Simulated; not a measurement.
Single points on (Cl2In-mu-NHMe)3 (C3H12Cl6In3N3).

```yaml
crystal:
  periodic: [false, false, false]
  atoms:
    - {symbol: In, position_ang: [-0.248284, -0.381146, 1.956520]}
    - {symbol: Cl, position_ang: [-1.113065, -2.519861, 1.359122]}
    - {symbol: Cl, position_ang: [-0.215157, 0.385251, 4.202406]}
    - {symbol: N, position_ang: [-1.518448, 1.010986, 0.802354]}
    - {symbol: C, position_ang: [-2.956096, 0.657647, 0.950220]}
    - {symbol: In, position_ang: [-0.867141, 1.296252, -1.291160]}
    - {symbol: Cl, position_ang: [-2.819201, 1.527226, -2.622433]}
    - {symbol: Cl, position_ang: [0.737846, 3.035678, -1.016314]}
    - {symbol: N, position_ang: [0.215751, -0.475758, -2.029288]}
    - {symbol: C, position_ang: [-0.676368, -1.639307, -2.287628]}
    - {symbol: In, position_ang: [2.065393, -0.959068, -0.900671]}
    - {symbol: Cl, position_ang: [2.305391, -3.316576, -0.837784]}
    - {symbol: Cl, position_ang: [3.783471, 0.347523, -1.880141]}
    - {symbol: N, position_ang: [1.825952, -0.311536, 1.209114]}
    - {symbol: C, position_ang: [2.531599, 0.953519, 1.552660]}
    - {symbol: H, position_ang: [-1.358095, 1.944058, 1.215324]}
    - {symbol: H, position_ang: [-3.288055, 0.787456, 2.001636]}
    - {symbol: H, position_ang: [-3.101820, -0.406272, 0.676472]}
    - {symbol: H, position_ang: [-3.595682, 1.276577, 0.287575]}
    - {symbol: H, position_ang: [0.602285, -0.148773, -2.930729]}
    - {symbol: H, position_ang: [-0.118413, -2.466670, -2.770306]}
    - {symbol: H, position_ang: [-1.529746, -1.345487, -2.932868]}
    - {symbol: H, position_ang: [-1.071306, -2.022408, -1.326627]}
    - {symbol: H, position_ang: [2.277441, -1.091023, 1.716744]}
    - {symbol: H, position_ang: [2.071743, 1.795119, 0.998983]}
    - {symbol: H, position_ang: [3.598861, 0.905957, 1.256503]}
    - {symbol: H, position_ang: [2.461147, 1.160615, 2.640284]}
basis:
  gaussian: {orbitals: def2-TZVP, fitting: {mean_field: def2-universal-jkfit}, initial_orbitals: start.molden}
hamiltonian: {xc: pbe0, dispersion: d4}
scf: {omitted_lower_state_checks: [starts]}
output: {forces: true, orbitals: {seedname: orbitals}}
```

The file start.molden holds the orbitals of an earlier run on this structure, at another level or in another basis.

```sh
$ dft run in.yaml --threads 2 --pin off --events-out ev --progress --plain --max-ram 22528MiB --backend cuda --devices 0, --max-vram 18GiB
```

Shortened log:

```
Functional definition: PBE0
2094 factors; integrals over basis functions are off by at most 4.5e-1 eV
mean field evaluation 1: about -98408.8964 eV, gradient 2.8e2 eV
mean field evaluation 2: about -98417.6776 eV, gradient 1.1e1 eV
mean field evaluation 4: about -98418.0640 eV, gradient 3.7e-1 eV
mean field evaluation 8: about -98418.0650 eV, gradient 1.9e-5 eV
mean field -98418.06495166 eV, -3616.7971768131 hartree, gradient 1.9e-5 eV, S^2 0.000000; 0 other end points of the search recorded, 0 dependent functions left out
reference -98418.06502084 eV, -3616.7971793553 hartree; 108, 108 occupied and 522, 522 virtual orbitals, 2094 factors
Total energy: -98419.28093229 eV, -3616.8418632769 hartree
Atom 0 at    -0.248284    -0.381146     1.956520 Å, force    -0.061047    -0.025481     0.115380 eV/Å
Atom 1 at    -1.113065    -2.519861     1.359122 Å, force     0.235835     0.532649     0.149308 eV/Å
Atom 2 at    -0.215157     0.385251     4.202406 Å, force    -0.012062    -0.177127    -0.543575 eV/Å
Atom 3 at    -1.518448     1.010986     0.802354 Å, force     0.304688     0.221838     0.032079 eV/Å
Atom 4 at    -2.956096     0.657647     0.950220 Å, force    -0.307573    -0.121748     0.040883 eV/Å
Atom 5 at    -0.867141     1.296252    -1.291160 Å, force    -0.118325     0.070710    -0.023440 eV/Å
Atom 6 at    -2.819201     1.527226    -2.622433 Å, force     0.489690    -0.053302     0.312915 eV/Å
Atom 7 at     0.737846     3.035678    -1.016314 Å, force    -0.385926    -0.422819    -0.085423 eV/Å
Atom 8 at     0.215751    -0.475758    -2.029288 Å, force     0.245643     0.317237    -0.125702 eV/Å
Atom 9 at    -0.676368    -1.639307    -2.287628 Å, force    -0.171975    -0.244328    -0.027105 eV/Å
Atom 10 at     2.065393    -0.959068    -0.900671 Å, force     0.128625    -0.071521    -0.047499 eV/Å
Atom 11 at     2.305391    -3.316576    -0.837784 Å, force    -0.069728     0.566231     0.002779 eV/Å
Atom 12 at     3.783471     0.347523    -1.880141 Å, force    -0.424087    -0.295307     0.219583 eV/Å
Atom 13 at     1.825952    -0.311536     1.209114 Å, force    -0.065244    -0.413446     0.030024 eV/Å
Atom 14 at     2.531599     0.953519     1.552660 Å, force     0.137746     0.261605     0.048066 eV/Å
Atom 15 at    -1.358095     1.944058     1.215324 Å, force    -0.139496    -0.558271    -0.231030 eV/Å
Atom 16 at    -3.288055     0.787456     2.001636 Å, force     0.180955    -0.047381    -0.538004 eV/Å
Atom 17 at    -3.101820    -0.406272     0.676472 Å, force     0.077002     0.562267     0.119970 eV/Å
Atom 18 at    -3.595682     1.276577     0.287575 Å, force     0.342261    -0.306454     0.363987 eV/Å
Atom 19 at     0.602285    -0.148773    -2.930729 Å, force    -0.254322    -0.226941     0.517263 eV/Å
Atom 20 at    -0.118413    -2.466670    -2.770306 Å, force    -0.274980     0.426687     0.225140 eV/Å
Atom 21 at    -1.529746    -1.345487    -2.932868 Å, force     0.437552    -0.143238     0.309718 eV/Å
Atom 22 at    -1.071306    -2.022408    -1.326627 Å, force     0.206692     0.202658    -0.490889 eV/Å
Atom 23 at     2.277441    -1.091023     1.716744 Å, force    -0.245028     0.498443    -0.282903 eV/Å
Atom 24 at     2.071743     1.795119     0.998983 Å, force     0.236033    -0.439248     0.283154 eV/Å
Atom 25 at     3.598861     0.905957     1.256503 Å, force    -0.533420     0.005665     0.162063 eV/Å
Atom 26 at     2.461147     1.160615     2.640284 Å, force     0.040492    -0.119378    -0.536738 eV/Å
Dipole moment:    -0.374073     0.177478     0.135989 e Å
Checks for a lower state left out: starts
```

It took 9.5 s on 2 threads of AMD EPYC 7R13 on a shared host and a share (18 GiB) of an NVIDIA H100 80GB HBM3, peak host memory 1.4 GiB.

Geometry: PBE-D4/def2-SVP.

In the def2 sets In takes a core potential; there is no spin–orbit coupling. Single mean-field runs in def2-TZVP are fitted with def2-universal-jkfit.
